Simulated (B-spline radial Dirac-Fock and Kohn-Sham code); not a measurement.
## Dipole and non-dipole photoemission parameters of Fr⁺ 4s

System: the Fr⁺ ion in the configuration [Xe] 4f14 5d10 6s2 6p6; threshold 1136.1 eV (orbital energy of the model). The computed values come from an atomic code on a B-spline grid: Dirac-Hartree-Slater photoionisation with a Latter tail; cross sections with all multipoles, angular parameters from the dipole term and its interference with E2.

For linearly polarised light dσ/dΩ = σ/(4π) [1 + β P₂(cos θ) + (δ + γ cos²θ) sin θ cos φ], with θ from the polarisation vector and φ the angle between the beam and the projection of the electron momentum on the plane normal to the polarisation.

```tsv
hν (eV)	σ (kb)	β	γ
1200	33.0	1.565	0.860
1253.6	32.0	1.587	0.870
1930	19.9	1.736	0.813
2110	17.7	1.755	0.781
2260	16.2	1.767	0.753
2900	11.4	1.803	0.622
2920	11.2	1.804	0.618
2984.4	10.9	1.807	0.605
3060	?	?	?
4000	7.01	1.837	0.420
5414.7	4.24	1.859	0.207
6240	3.32	1.866	0.109
8530	1.92	1.881	-0.076
11200	1.16	1.890	-0.175
12000	1.01	1.892	-0.187
12900	0.883	1.894	-0.192
15000	0.660	1.897	-0.181
```

Task: Give the values at 3060 eV.

Result: σ = 10.5 kb, β = 1.810, γ = 0.590. For an s subshell δ is negligible.
